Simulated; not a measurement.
Values are calculated unless marked as measured or tabulated.
Species: P5+. Configuration: [He] 2s2 2p5 3p1 (not the ground configuration). Level of theory: scalar-relativistic Kohn-Sham, r2SCAN, spin-polarised, spherical densities, finite nucleus; open shells are filled with parallel spins first; meta-GGA in the generalised Kohn-Sham scheme; Fermi nuclear charge, rms radius 3.1889 fm (a radial shooting solver on a logarithmic mesh with Libxc functionals).

Normalised radial functions P(r) = r R(r), r in bohr:

```
   r/bohr * 2p up (the largest magnitude, 1.43, reaches the edge; | marks zero)
 0.005305 *
  0.00669 *
 0.008437 *
  0.01064 *
  0.01342 |*
  0.01692 |*
  0.02134 | *
  0.02691 |  *
  0.03394 |   *
  0.04315 |     *
  0.05441 |        *
  0.06862 |            *
  0.08654 |                 *
   0.1091 |                       *
   0.1376 |                              *
   0.1736 |                                      *
   0.2189 |                                              *
   0.2761 |                                                    *
   0.3482 |                                                      *
   0.4391 |                                                   *
   0.5537 |                                           *
   0.6983 |                                *
   0.8806 |                    *
    1.111 |          *
    1.401 |   *
    1.766 |*
    2.228 *
    2.809 *
    3.543 *
    4.468 *
```

2p up: eigenvalue -228.78 eV, 0 radial nodes, <r> = 0.459 bohr, 90 % of the charge inside 0.760 bohr.

Run time: the calculation behind this took 0.09 s on one thread (processor not recorded).
